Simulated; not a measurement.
Reactions of GaGeH10NSi2, SMILES `[GaH2][NH][SiH2][SiH2][GeH3]`.

Program: an electronic-structure code. Geometries: PBE0-D4/def2-TZVP. ΔE: electronic, gas phase. CBS: MP2 limit from def2 TZ/QZ plus the TZ coupled-cluster correction, frozen cores. This one scheme is used for every species, atoms too. Functionals use def2-TZVPP. No spin–orbit coupling; open shells (•) take unrestricted orbitals. Spin–orbit coupling would lower the free atoms: a little for Si; clearly for Ga, Ge. For Ga, Ge outer-core shells are correlated without core-valence functions, so the limit isn't a true one: a few kJ/mol of doubt a bond, and 10 to 20 or more in all where bonds break to atoms. Scalar relativity is left out up to krypton. One conformer a species, not always the lowest.

```
                                                                                           reaction  MP2/CBS(def2) (kcal/mol)  CCSD/CBS(def2) (kcal/mol)  HF/CBS(def2) (kcal/mol)  B2PLYP (kcal/mol)
                                    `[GaH2][NH][SiH2][SiH2][GeH3]` → Ga• + Ge• + 10 H• + N• + 2 Si•                    1015.1                     1011.8                    740.1              999.6
                       `[GaH2][NH][SiH2][SiH2][GeH3]` + H₂S → `S[SiH2][SiH2][GeH3]` + `[NH2][GaH2]`                      -1.1                       -0.9                     -3.3               -2.3
                     `[GaH2][NH][SiH2][SiH2][GeH3]` + CH₃OH → `O[SiH2][SiH2][GeH3]` + `C[NH][GaH2]`                     -10.1                      -10.5                    -14.5              -12.4
                         `[GaH2][NH][SiH2][SiH2][GeH3]` + H₂ → `[SiH3][SiH2][GeH3]` + `[NH2][GaH2]`                      10.5                        6.8                     -0.9                4.8
                `[GaH2][NH][SiH2][SiH2][GeH3]` + `B1CS1` → `[SiH3][SiH2][GeH3]` + `[GaH2][NH]B1CS1`                     -11.8                      -12.8                    -18.5              -15.4
                 `[GaH2][NH][SiH2][SiH2][GeH3]` + SiH₄ → `[SiH3][SiH2][SiH2][GeH3]` + `[NH2][GaH2]`                      12.5                       10.7                     10.6                9.9
 `[GaH2][NH][SiH2][SiH2][GeH3]` + `[SiH3][GeH3]` → `[GeH3][SiH2][SiH2][SiH2][GeH3]` + `[NH2][GaH2]`                       9.4                        8.8                     10.8                8.7
`[GaH2][NH][SiH2][SiH2][GeH3]` + `B[SiH2][SiH3]` → `[SiH3][SiH2][SiH2][SiH2][GeH3]` + `B[NH][GaH2]`                     -26.8                      -26.3                    -27.3              -27.9
                       `[GaH2][NH][SiH2][SiH2][GeH3]` + H₂O → `O[SiH2][SiH2][GeH3]` + `[NH2][GaH2]`                      -4.5                       -6.1                    -13.7               -9.1
                      `[GaH2][NH][SiH2][SiH2][GeH3]` + HCl → `Cl[SiH2][SiH2][GeH3]` + `[NH2][GaH2]`                      -9.3                       -9.6                    -15.0              -11.4
```

(1) Give the CCSD(T)/CBS values in the same order. (An estimate is asked.)

Largest T1 diagnostic: 0.016, for `B1CS1`.

Results:

(1) The calculation gave: 1023.9, -0.5, -9.7, 8.5, -12.0, 11.0, 8.6, -26.4, -4.8, -8.7 kcal/mol.

Wall times of runs on species here (2 to 17 atoms): PBE0-D4/def2-TZVPP single point (21 runs), 0.05 to 5.5 s each on 2 to 8 threads, plus one NVIDIA H100 GPU for 3 of the runs; CCSD(T)/def2-TZVPP single point (21 runs), 0.1 s to 4.2 min each on 2 to 8 threads, plus one NVIDIA H100 GPU for 4 of the runs; PBE0-D4/def2-TZVP relaxation (21 runs), 0.15 to 70 s each on 2 to 8 threads, plus one NVIDIA H100 GPU for 4 of the runs; PBE0-D4/def2-TZVP vibrational analysis (16 runs), 0.15 s to 2.9 min each on 2 to 8 threads, plus one NVIDIA H100 GPU for 2 of the runs. They ran on various AMD EPYC and Arm Neoverse processors (where recorded). Some hosts and some GPUs were shared with other jobs. The program was a development build.
